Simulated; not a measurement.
```yaml
crystal:
  periodic: [false, false, false]
  atoms:
    - {symbol: K, position_ang: [1.159005, 2.143920, -0.524042]}
    - {symbol: K, position_ang: [1.277285, -2.106318, -0.365717]}
    - {symbol: K, position_ang: [-2.468012, -0.083019, -0.379091]}
    - {symbol: Br, position_ang: [-1.593959, -2.941320, 0.569537]}
    - {symbol: Br, position_ang: [3.381152, 0.107817, 0.336935]}
    - {symbol: Br, position_ang: [-1.755471, 2.878921, 0.362378]}
basis:
  gaussian: {orbitals: def2-TZVPD, initial_orbitals: start.molden}
total_charge: -1
magnetization: {spin_polarized: true, initial_magnetization: 1}
hamiltonian: {xc: {name: wB97X-V}}
scf: {omitted_lower_state_checks: [starts]}
output: {orbitals: {seedname: orbitals}}
```

The file start.molden holds the orbitals of an earlier run on this structure, at another level or in another basis.

```sh
$ dft run in.yaml --threads 4 --pin off --events-out ev --progress --plain --max-ram 4787MiB
```

**Question.** Does this run fit into the memory that it is given?

**Answer.** No. It has 279 basis functions, and the program plans for 8 GiB where 5 GiB are given.

The wB97X-V/def2-TZVPD single point behind this (6 atoms in its input) lasted 2.9 s of wall time on 4 threads of Arm Neoverse V2. The host was shared, and the program was a development build.
